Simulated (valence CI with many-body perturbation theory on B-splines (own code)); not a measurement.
# Mt CIII: E2, E3, M1, M2 decay

Computed by relativistic CI+MBPT: five valence electrons over a frozen Dirac-Fock core [He], radial functions for each j: 9 s, 9 p, 8 d, 6 f, 3 g, 1 h, with the one-electron correlation potential Σ1, the two-electron term Σ2, the three-electron term Σ3, Breit, model QED; selected CI, second order for the rest (own B-spline code, finite nucleus).

The last digits are not significant, and no measured levels were compared; by estimate large intervals hold to a few tenths of a per cent, small ones and those within an open d or f shell to about a per cent. Among the levels kept, up to 1600 cm⁻¹ of a level comes from second order outside the variational space, and about a tenth of that is noise between levels of different J, which matters for small intervals.

Lines 51 to 79 of 79 in falling wavelength, among levels below 2356.0 Ry, chosen from the decays that carry over 1 % of a level's rate. Wavelengths and rates use the calculated energies. Electric multipoles are in the length gauge, E1 and E2 with the static RPA response of the core. Weak lines are less certain than strong ones. Lines between different terms over intervals too small for the method are left out, as are lines whose strength nearly cancels. The highest levels of a list are the least certain.

Levels are named by their leading jj configuration (3d3/2^4 stands for four electrons in 3d with j = 3/2), which in mixed levels can hold well under half, so a name can repeat and another be missing. Letters in brackets count levels of one name in rising energy.

| λ vac (Å) | Upper | Lower | Type | A (s⁻¹) | Branch % |
| --- | --- | --- | --- | --- | --- |
| 0.5832 | (2s^2 2p1/2 2p3/2 3p3/2) J=5/2 [a] | (2s^2 2p1/2 2p3/2^2) J=3/2 | E2 | 9.58e+12 | 7.5 |
| 0.5831 | (2s 2p1/2^2 2p3/2 3p3/2) J=1/2 [a] | (2s 2p1/2^2 2p3/2^2) J=5/2 | E2 | 1.74e+13 | 1.1 |
| 0.5830 | (2s^2 2p1/2 2p3/2 3p3/2) J=1/2 [a] | (2s^2 2p1/2 2p3/2^2) J=3/2 | E2 | 8.40e+12 | 6.5 |
| 0.5830 | (2s^2 2p1/2 2p3/2 3p3/2) J=3/2 [a] | (2s^2 2p1/2 2p3/2^2) J=3/2 | E2 | 3.58e+12 | 2.7 |
| 0.5806 | (2s^2 2p1/2 2p3/2 3p3/2) J=1/2 [b] | (2s^2 2p1/2 2p3/2^2) J=5/2 | E2 | 1.93e+13 | 12.2 |
| 0.5802 | (2s^2 2p1/2 2p3/2 3p3/2) J=1/2 [b] | (2s^2 2p1/2 2p3/2^2) J=3/2 | E2 | 1.09e+13 | 6.9 |
| 0.5638 | (2s^2 2p1/2 2p3/2 3d5/2) J=9/2 | (2s^2 2p1/2 2p3/2^2) J=5/2 | M2 | 1.85e+12 | 43.6 |
| 0.5638 | (2s^2 2p1/2 2p3/2 3d5/2) J=9/2 | (2s^2 2p1/2 2p3/2^2) J=5/2 | E3 | 1.25e+11 | 2.9 |
| 0.5637 | (2s^2 2p1/2 2p3/2 3d5/2) J=7/2 [a] | (2s^2 2p1/2 2p3/2^2) J=3/2 | M2 | 1.58e+12 | 2.0 |
| 0.4311 | (2s^2 2p1/2^2 4p3/2) J=3/2 | (2s^2 2p1/2^2 2p3/2) J=3/2 | E2 | 5.88e+12 | 2.8 |
| 0.4247 | (2s^2 2p1/2^2 4f7/2) J=7/2 | (2s^2 2p1/2^2 2p3/2) J=3/2 | E2 | 6.60e+13 | 4.1 |
| 0.4024 | (2s^2 2p1/2 2p3/2 3p3/2) J=5/2 [a] | (2s^2 2p1/2^2 2p3/2) J=3/2 | M1 | 2.81e+12 | 2.2 |
| 0.4024 | (2s^2 2p1/2 2p3/2 3p3/2) J=5/2 [a] | (2s^2 2p1/2^2 2p3/2) J=3/2 | E2 | 2.74e+12 | 2.1 |
| 0.4023 | (2s^2 2p1/2 2p3/2 3p3/2) J=1/2 [a] | (2s^2 2p1/2^2 2p3/2) J=3/2 | E2 | 6.44e+12 | 5.0 |
| 0.4023 | (2s^2 2p1/2 2p3/2 3p3/2) J=1/2 [a] | (2s^2 2p1/2^2 2p3/2) J=3/2 | M1 | 1.91e+12 | 1.5 |
| 0.4023 | (2s^2 2p1/2 2p3/2 3p3/2) J=7/2 | (2s^2 2p1/2^2 2p3/2) J=3/2 | E2 | 1.50e+13 | 11.3 |
| 0.4023 | (2s^2 2p1/2 2p3/2 3p3/2) J=3/2 [a] | (2s^2 2p1/2^2 2p3/2) J=3/2 | E2 | 1.26e+13 | 9.6 |
| 0.4016 | (2s^2 2p1/2 2p3/2 3p3/2) J=3/2 [b] | (2s^2 2p1/2^2 2p3/2) J=3/2 | M1 | 2.80e+12 | 2.2 |
| 0.4016 | (2s^2 2p1/2 2p3/2 3p3/2) J=3/2 [b] | (2s^2 2p1/2^2 2p3/2) J=3/2 | E2 | 2.32e+12 | 1.8 |
| 0.4016 | (2s^2 2p1/2 2p3/2 3p3/2) J=5/2 [b] | (2s^2 2p1/2^2 2p3/2) J=3/2 | E2 | 1.25e+13 | 9.5 |
| 0.4010 | (2s^2 2p1/2 2p3/2 3p3/2) J=1/2 [b] | (2s^2 2p1/2^2 2p3/2) J=3/2 | E2 | 8.43e+12 | 5.3 |
| 0.3931 | (2s 2p1/2^2 2p3/2 3d3/2) J=5/2 [a] | (2s^2 2p1/2^2 2p3/2) J=3/2 | E2 | 7.16e+13 | 7.2 |
| 0.3930 | (2s^2 2p1/2 2p3/2 3d5/2) J=7/2 [a] | (2s^2 2p1/2^2 2p3/2) J=3/2 | M2 | 1.34e+12 | 1.7 |
| 0.3930 | (2s 2p1/2^2 2p3/2 3d3/2) J=7/2 | (2s^2 2p1/2^2 2p3/2) J=3/2 | E2 | 1.21e+14 | 22.1 |
| 0.3929 | (2s 2p1/2^2 2p3/2 3d3/2) J=3/2 [a] | (2s^2 2p1/2^2 2p3/2) J=3/2 | E2 | 2.55e+13 | 1.4 |
| 0.3929 | (2s^2 2p1/2 2p3/2 3d5/2) J=9/2 | (2s^2 2p1/2^2 2p3/2) J=3/2 | E3 | 5.46e+11 | 12.9 |
| 0.3911 | (2s 2p1/2^2 2p3/2 3d3/2) J=3/2 [b] | (2s^2 2p1/2^2 2p3/2) J=3/2 | E2 | 9.32e+13 | 4.2 |
| 0.3910 | (2s 2p1/2^2 2p3/2 3d3/2) J=5/2 [b] | (2s^2 2p1/2^2 2p3/2) J=3/2 | E2 | 6.11e+13 | 4.1 |
| 0.3908 | (2s 2p1/2^2 2p3/2 3d3/2) J=1/2 [b] | (2s^2 2p1/2^2 2p3/2) J=3/2 | E2 | 1.17e+14 | 5.1 |

The calculation behind this took 2.8 min of wall time on one thread of Arm Neoverse V1. The host was shared, so the time is rough.
